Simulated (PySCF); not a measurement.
The PySCF input:
```python
from pyscf import gto, scf, dft

mol = gto.M(
    atom='''
C    -1.12714493    0.54831026   -1.12061078
C     0.05858672    0.01652336   -0.40707604
C     1.43913294    0.42902159   -0.75611191
Cl   -0.19499081   -0.56806618    1.18693576
H    -1.37519472    1.56824688   -0.79981318
H    -0.93026778    0.57765788   -2.19090812
H    -2.00138196   -0.07334642   -0.93606275
H     2.16736257   -0.26712278   -0.34395903
H     1.67995543    1.42623389   -0.36587780
H     1.55092187    0.46232438   -1.83849467
''',
    basis='3-21g',
    spin=1,
    verbose=4,
    symmetry=True,
)

mf = dft.UKS(mol)
mf.xc = 'camb3lyp'
mf.kernel()
mf.analyze()
```

Question: What is the computed <S^2> (CAMB3LYP/3-21G (PySCF))?

Answer: 0.754

Question: Predict the number of basis functions from CAMB3LYP/3-21G.

Answer: 52

Question: What is the computed total energy (CAMB3LYP/3-21G)?

Answer: -575.1491 Eh

Question: Predict the nuclear repulsion energy from CAMB3LYP/3-21G.

Answer: 156.8461 Eh

Question: Give the dipole moment at the level CAMB3LYP/3-21G.

Answer: 1.99 D

These values belong to the state on which the SCF converged, which isn't shown to be the lowest.
